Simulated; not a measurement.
All-electron atom: W XXXI in [Kr] 4d8.

All-electron calculation, Dirac Kohn-Sham, LB94 model potential, spin-unpolarised, spherical densities, finite nucleus; open shells fill j = l - 1/2 first; Fermi nuclear charge, rms radius 5.3658 fm. Program: a radial shooting solver on a logarithmic mesh with Libxc functionals.

Energy parts (Ry):
part                   energy
kinetic            35581.0618
electron-nucleus  -74852.9884
Hartree             8408.7553
(The LB94 potential has no energy functional, so no total or exchange-correlation energy is given.)

Orbitals (lengths in bohr, moments of r in powers of bohr; <r^-3> diverges for s and p1/2):
[
 {"orbital": "1s1/2", "occ.": "2", "eigenvalue (Ry)": "-5197.981", "<r^-3>": "-", "<r^4>": "5.789e-07"},
 {"orbital": "2s1/2", "occ.": "2", "eigenvalue (Ry)": "-966.0320", "<r^-3>": "-", "<r^4>": "0.00008654"},
 {"orbital": "2p1/2", "occ.": "2", "eigenvalue (Ry)": "-928.1898", "<r^-3>": "-", "<r^4>": "0.00005201"},
 {"orbital": "2p3/2", "occ.": "4", "eigenvalue (Ry)": "-828.0353", "<r^-3>": "16420", "<r^4>": "0.00007587"},
 {"orbital": "3s1/2", "occ.": "2", "eigenvalue (Ry)": "-286.2767", "<r^-3>": "-", "<r^4>": "0.003113"},
 {"orbital": "3p1/2", "occ.": "2", "eigenvalue (Ry)": "-269.3246", "<r^-3>": "-", "<r^4>": "0.002736"},
 {"orbital": "3p3/2", "occ.": "4", "eigenvalue (Ry)": "-247.4789", "<r^-3>": "3753", "<r^4>": "0.003580"},
 {"orbital": "3d3/2", "occ.": "4", "eigenvalue (Ry)": "-218.8109", "<r^-3>": "648.1", "<r^4>": "0.002413"},
 {"orbital": "3d5/2", "occ.": "6", "eigenvalue (Ry)": "-214.0540", "<r^-3>": "551.4", "<r^4>": "0.002618"},
 {"orbital": "4s1/2", "occ.": "2", "eigenvalue (Ry)": "-116.5050", "<r^-3>": "-", "<r^4>": "0.05582"},
 {"orbital": "4p1/2", "occ.": "2", "eigenvalue (Ry)": "-109.3430", "<r^-3>": "-", "<r^4>": "0.05715"},
 {"orbital": "4p3/2", "occ.": "4", "eigenvalue (Ry)": "-103.1994", "<r^-3>": "1070", "<r^4>": "0.07094"},
 {"orbital": "4d3/2", "occ.": "4", "eigenvalue (Ry)": "-91.39403", "<r^-3>": "177.6", "<r^4>": "0.07206"},
 {"orbital": "4d5/2", "occ.": "4", "eigenvalue (Ry)": "-90.11587", "<r^-3>": "149.5", "<r^4>": "0.07646"}
]

The highest occupied level is 4d5/2 at -1226.1 eV. The electron density at the nucleus is 1.425e+06 e/bohr^3. For comparison, the ionisation energy in NIST's Atomic Spectra Database is 1230 eV (semi-empirical). In exact Kohn-Sham theory the highest level is minus the ionisation energy, but local and semilocal functionals leave it too shallow, through self-interaction and a potential that decays too fast; potentials with the right tail come closer. The density falls to 0.001 e/bohr^3 at r = 1.20 bohr. Summed over all electrons, <r^2> = 4.282 bohr^2, which gives a Langevin (diamagnetic) susceptibility term of -3.39 x 10^-6 cm^3/mol.

Beside tabulated values, note that spin-unpolarised runs miss the spin-polarisation part of the exchange energy of open shells.

Timing: the run behind this took 0.09 s on one thread (processor not recorded).
